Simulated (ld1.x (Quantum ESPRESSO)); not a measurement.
**thorium (Th): ultrasoft pseudisation with PBEsol, fully relativistic reference atom.**

ld1.x (Quantum ESPRESSO) 7.5 input, shortened:

```
&input
   title='Th', zed=90., rel=2, dft='PBESOL', iswitch=3,
   config='[Rn] 5f0 6d2 7s2 7p0', rel_dist='average'
 /
 &inputp
   pseudotype=3, tm=.true., lloc=-1, rcloc=1.65,
   nlcc=.false.,
   which_augfun='PSQ', rmatch_augfun_nc=.true.
 /
8
6S  1  0   2.00   0.00  1.95  2.15  0.0
7S  2  0   2.00   0.00  1.95  2.15  0.0
6P  2  1   6.00   0.00  2.60  3.10  0.0
7P  3  1   0.00   0.00  2.60  3.10  0.0
6D  3  2   2.00   0.00  2.30  3.25  0.0
6D  3  2   0.00   4.40  2.30  3.25  0.0
5F  4  3   0.00   0.00  1.25  1.60  0.0
5F  4  3   0.00   2.10  1.25  1.60  0.0
 &test
   configts(1)='5f0 6s2 6p6 6d2 7s2 7p0'
 /
```

Open shells are filled in proportion to 2j + 1 (rel_dist='average').

All-electron outer shells of the reference configuration (PBEsol, scalar-relativistic, ld1.x):

| shell | level (eV) | outermost node (bohr) | outermost maximum (bohr) |
| --- | --- | --- | --- |
| 5p | -190.49 | 0.42 | 0.73 |
| 5d | -90.87 | 0.44 | 0.83 |
| 6s | -45.96 | 0.81 | 1.40 |
| 6p | -23.35 | 0.93 | 1.67 |
| 7s | -4.45 | 1.82 | 3.53 |
| 5f | -3.84 | 0.46 | 1.15 |
| 6d | -3.10 | 1.13 | 2.43 |
| 7p | -1.23 | 2.27 | 4.83 |

**Question.** Does the generator finish with these settings?

**Answer.** No. ld1.x (Quantum ESPRESSO) 7.5 stopped with "compute_chi: n is too large": near the origin the numerical χ = (ε − T − V_loc)φ did not join its small-r series within 0.05 bohr.

Time and hardware: the run behind this lasted 0.25 s of wall time on one thread (processor not recorded).
